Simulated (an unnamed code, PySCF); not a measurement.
Noncovalent pair: NH3 (SMILES N) (first 4 atoms) with CHF3 (SMILES FC(F)F); geometry from B3LYP-D3(BJ)/def2-TZVP.
(charge 0, multiplicity 1):
```tsv
atom	x (Å)	y (Å)	z (Å)
N	-0.0733	-0.1000	0.0294
H	0.7195	-0.6063	-0.3493
H	-0.9114	-0.5810	-0.2784
H	-0.0779	0.8174	-0.4029
F	1.2854	0.4793	3.7908
C	0.0623	0.1019	3.3748
F	-0.8274	0.9987	3.8391
F	-0.2174	-1.0879	3.9382
H	0.0215	0.0382	2.2854
```

Interaction energies are E(AB) − E(A) − E(B) at the monomers' geometry in the complex; basis-set methods are counterpoise corrected.

The values were computed with the unnamed code (Gaussian basis) for Hartree–Fock, density functionals and correlated methods; PySCF for the dispersion terms. Each number belongs to the level named beside it.

**Question.** Predict the interaction energy from B3LYP/def2-TZVPPD.

**Answer.** -162 meV

The unnamed code is a quantum-chemistry and plane-wave program.
